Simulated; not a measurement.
`[CH3][Zn][Se]C` + trifluoromethane → `C[Se]C(F)(F)F` + `[CH3][ZnH]`  (formal exchange of groups at the Se–Zn bond)

Program: an electronic-structure code. Geometries: PBE0-D4/def2-TZVP. ΔE: electronic, gas phase. CCSD(T)/CBS adds triple-zeta CCSD(T) − MP2 to the extrapolated MP2 energy (def2 sets, frozen cores). This one scheme is used for every species. DFT in def2-TZVPP. B3LYP here is the variant with VWN-RPA as its local correlation; programs differ in this. For Se outer-core shells are correlated without core-valence functions, which leaves a few kJ/mol of doubt a bond. Scalar relativity is left out up to krypton. Each species was taken in one conformer, which may not be the lowest.

| level | ΔE (kJ/mol) | difference from CCSD(T)/CBS |
| --- | --- | --- |
| PBE-D4 | 145.3 | -19.3 |
| B3LYP-D4 | 153.2 | -11.4 |
| r2SCAN0-D4 | 159.8 | -4.8 |
| BHLYP-D4 | 166.1 | 1.5 |
| ωB97X-V | 149.1 | -15.5 |
| ωB97M-V | 148.7 | -15.9 |
| B2PLYP | 160.3 | -4.3 |
| PBE-QIDH | 165.4 | 0.8 |
| BLYP | 150.8 | -13.8 |
| BHLYP | 168.3 | 3.7 |
| CAM-B3LYP | 153.1 | -11.5 |
| RPA@PBE/def2-TZVPP | 145.8 | -18.8 |
| MP2/def2-SVP | 172.4 | 7.8 |
| MP2/def2-TZVPP | 162.5 | -2.1 |
| MP2/def2-QZVPP | 167.4 | 2.8 |
| MP2/CBS(def2) | 170.5 | 5.9 |
| CCSD(T)/CBS | 164.6 | 0 |

Largest T1 diagnostic among the species: 0.014.

From BLYP to BHLYP (50 % exact exchange), in def2-TZVPP and without D4, ΔE moves by +17.4 kJ/mol. In def2-TZVPP, CCSD(T) changes the Hartree–Fock value by −28.3 kJ/mol (the triples alone add −4.2 kJ/mol) and MP2 changes it by −22.4 kJ/mol. Leaving LDA and LC-ωPBE aside and taking each functional with its dispersion term where it has one, the values, not all of them listed here, spread over 27.3 kJ/mol, from B97M-V to BHLYP-D4. LDA lies −11.8 kJ/mol from PBE without D4.

CCSD(T)/CBS has its own doubt, a few kJ/mol and more with outer-core shells, so smaller differences from it don't rank the levels.

Wall-clock times of runs on species here (5 to 10 atoms): LC-wPBE/def2-TZVPP single point (3 runs), 0.7 to 2 s each; BHLYP-D4/def2-TZVPP single point (4 runs), 0.65 to 3.2 s each; B97M-V/def2-TZVPP single point (4 runs), 2.5 to 9.5 s each; wB97M-V/def2-TZVPP single point (4 runs), 2.4 to 11 s each; MP2/def2-QZVPP single point, 24 s; CCSD(T)/def2-TZVPP single point (2 runs), 4.3 s to 5.6 min each. They ran on 4 threads of Arm Neoverse V2 or Intel Xeon Platinum 8581C. The hosts were shared with other jobs. The program was a development build.
